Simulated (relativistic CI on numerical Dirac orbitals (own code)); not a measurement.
Sensitivity of the levels of Pu L to α

Method of calculation: Dirac-Coulomb-Breit CI, separate exchange-only KLI orbitals for each configuration, derivatives by finite differences, unscaled Slater integrals, QED left out (own radial code, finite nucleus).

Configurations in the expansion (outside the closed core [Ar] 3d10): 4s²4p⁶4d⁹, 4s²4p⁶4d⁸4f, 4s²4p⁵4d¹⁰, 4s²4p⁵4d⁹4f, 4s4p⁶4d¹⁰, 4s4p⁶4d⁹4f, 4s²4p⁴4d¹⁰4f, 4s²4p⁶4d⁸5s. Levels of other configurations are missing.

With x = (α/α₀)² − 1 an excitation energy changes as ω = ω₀ + qx; K = 2q/ω₀ is the relative enhancement. Terms are leading LS components, so labels can repeat.

Lowest level 4s²4p⁶4d⁹ ²D5/2.

```
              Level  ω₀ (cm⁻¹)  q (cm⁻¹)        K
    4s²4p⁶4d⁹ ²D3/2     494407    510700     2.07
 4s²4p⁶4d⁸4f ²F°5/2    2323803     16560   0.0143
 4s²4p⁶4d⁸4f ⁴P°3/2    2337865     38990   0.0334
 4s²4p⁶4d⁸4f ⁴F°7/2    2345824     25070   0.0214
4s²4p⁶4d⁸4f ²I°13/2    2373248     10460  0.00881
 4s²4p⁶4d⁸4f ²F°5/2    2382567     27270   0.0229
 4s²4p⁶4d⁸4f ⁴G°9/2    2382746     19820   0.0166
4s²4p⁶4d⁸4f ⁴H°11/2    2399586     17730   0.0148
 4s²4p⁶4d⁸4f ²G°7/2    2421079     23860   0.0197
 4s²4p⁶4d⁸4f ²D°3/2    2427610     23390   0.0193
 4s²4p⁶4d⁸4f ²H°9/2    2450807     20070   0.0164
 4s²4p⁶4d⁸4f ²P°1/2    2458018     17180    0.014
  4s²4p⁵4d¹⁰ ²P°3/2    2487909    396300    0.319
```

At this charge energies of transitions that change n are usually good to better than 1 %, and those within a shell (Δn = 0) to a few per cent.
